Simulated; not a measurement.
Ti(C5H4Me)H3 (C6H10Ti). The state is a singlet with charge 0. Geometry PBE-D4/def2-SVP; atoms count from 1.

```xyz
17

Ti    1.060    1.009    0.470
C    -0.266   -0.700   -0.428
C     0.369   -1.748   -1.289
C    -0.398   -0.742    0.997
C    -0.999    0.478    1.424
C    -1.247    1.276    0.271
C    -0.800    0.551   -0.872
H     0.799   -1.308   -2.209
H    -0.382   -2.507   -1.599
H     1.174   -2.282   -0.746
H    -0.076   -1.569    1.640
H    -1.191    0.777    2.462
H    -1.663    2.291    0.274
H    -0.839    0.890   -1.914
H     1.545    1.384   -1.140
H     2.032   -0.209    1.203
H     0.882    2.410    1.456
```

(1) Estimate the Mulliken populations from the PBE0/def2-TZVP orbitals of the program.

(2) And the Mayer bond orders between heavy atoms (over 0.3)?

Answers

(1) 
```
atom  charge (e)  d electrons
 Ti1        0.34         2.35
  C2        0.08            –
  C3       -0.43            –
  C4       -0.17            –
  C5       -0.12            –
  C6       -0.13            –
  C7       -0.16            –
  H8        0.15            –
  H9        0.15            –
 H10        0.15            –
 H11        0.15            –
 H12        0.14            –
 H13        0.14            –
 H14        0.15            –
 H15       -0.15            –
 H16       -0.15            –
 H17       -0.12            –
```
Mulliken values depend strongly on the basis.

(2) Ti1–C2 0.36 (2.34 Å); Ti1–C5 0.34 (2.33 Å); Ti1–C6 0.34 (2.33 Å); C2–C3 0.95 (1.50 Å); C2–C4 1.21 (1.43 Å); C2–C7 1.22 (1.43 Å); C4–C5 1.25 (1.43 Å); C5–C6 1.26 (1.42 Å); C6–C7 1.25 (1.43 Å).
